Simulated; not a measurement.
Consider the ligand exchange at a B–C bond: `NBC(N)[SiH3]` + `OCF` → `NBOCF` + `NC[SiH3]`.

Gas-phase electronic energies from the program, PBE0-D4/def2-TZVP geometries. CBS: MP2 limit from def2 TZ/QZ plus the TZ coupled-cluster correction, frozen cores. DFT in def2-TZVPP. One conformer a species, not always the lowest.

| level | ΔE (kJ/mol) | difference from CCSD(T)/CBS |
| --- | --- | --- |
| PBE-D4 | -98.0 | 7.4 |
| ωB97X-V | -107.4 | -2.0 |
| ωB97M-V | -106.2 | -0.8 |
| PBE0 | -105.4 | 0.0 |
| HF/def2-TZVPP | -129.3 | -23.9 |
| SCS-MP2/def2-TZVPP | -109.8 | -4.4 |
| CCSD/def2-TZVPP | -109.6 | -4.2 |
| HF/def2-QZVPP | -130.1 | -24.7 |
| SCS-MP2/def2-QZVPP | -109.6 | -4.2 |
| CCSD/CBS(def2) | -108.4 | -3.0 |
| CCSD(T)/CBS | -105.4 | 0 |

Largest T1 diagnostic among the species: 0.012.

The D4 term adds +7.1 kJ/mol with B3LYP and +4.0 kJ/mol with PBE0; it sums over pairs of atoms, weighted by their polarisabilities, and B3LYP, whose exchange is more repulsive, gets the larger term. In def2-TZVPP, CCSD(T) changes the Hartree–Fock value by +22.8 kJ/mol (the triples alone add +3.0 kJ/mol) and MP2 changes it by +24.0 kJ/mol.

B3LYP here is the variant with VWN-RPA as its local correlation; programs differ in this.

CCSD(T)/CBS has its own doubt, a few kJ/mol and more with outer-core shells, so smaller differences from it don't rank the levels.

Wall-clock times of runs on species here (6 to 14 atoms): PBE0-D4/def2-TZVPP single point (4 runs), 0.9 to 4 s each; CCSD(T)/def2-TZVPP single point (4 runs), 7.5 s to 5.3 min each. They ran on 2 to 4 threads of Arm Neoverse V1 or Arm Neoverse V2 (where recorded). Some hosts were shared, so the times are rough. The program was a development build.
